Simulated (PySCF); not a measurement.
# Computed properties of fluoronium with 1 HF (F2H3), SMILES F.[FH2+] (of its parts, which are bonded in the computed structure), charge +1, multiplicity 1

fluoronium with 1 HF (F2H3), SMILES F.[FH2+] (of its parts, which are bonded in the computed structure), charge +1, multiplicity 1. Geometry: ωB97X-D3(BJ)/def2-TZVP. The values are those of a single conformer. All values are computed for the isolated molecule unless a solvent is named; none is compared with measurement here.

**Structure.** The optimised structure has C2h symmetry. All 9 harmonic modes at ωB97X-D3(BJ)/def2-TZVP (PySCF) are real, so it is a minimum.

**Vibrations.** The strongest infrared lines (harmonic, unscaled, degenerate partners summed) lie at 1714 cm⁻¹ (2630 km/mol, H 95 %), 1380 cm⁻¹ (1114 km/mol, H 97 %), 3777 cm⁻¹ (761 km/mol, H 95 %). The softest mode is at 114 cm⁻¹ and the zero-point energy is 19.3 kcal/mol.

**Electronic structure.** B3LYP/def2-TZVPD (PySCF) places the frontier levels at -20.56 and -7.00 eV, a gap of 13.56 eV and a mean polarisability of 10.0 bohr³. PBE/def2-TZVPD (PySCF) at the same geometry gives -18.58 and -7.55 eV, so its gap is 2.53 eV narrower. An orbital gap is neither the optical nor the fundamental gap.

**Excitations.** TDA-PBE0/def2-TZVPD (PySCF) has S1 at 12.47 eV (99 nm, f = 0.000, dark); the most intense of the 10 singlets computed lies at 15.59 eV (f = 0.14). T1 (TDA) is at 11.83 eV, 0.64 eV under S1. TDA-PBE/def2-TZVPD (PySCF) puts S1 at 11.23 eV. No vertical singlet excitation falls in the visible range (under 3.1 eV).

**NMR.** GIAO shifts at PBE0/pcSseg-2 (PySCF) (non-relativistic, atoms alike by connectivity averaged): ¹H from 8.7 to 19.8 ppm against TMS; ¹⁹F at -203.2 ppm against CFCl3.
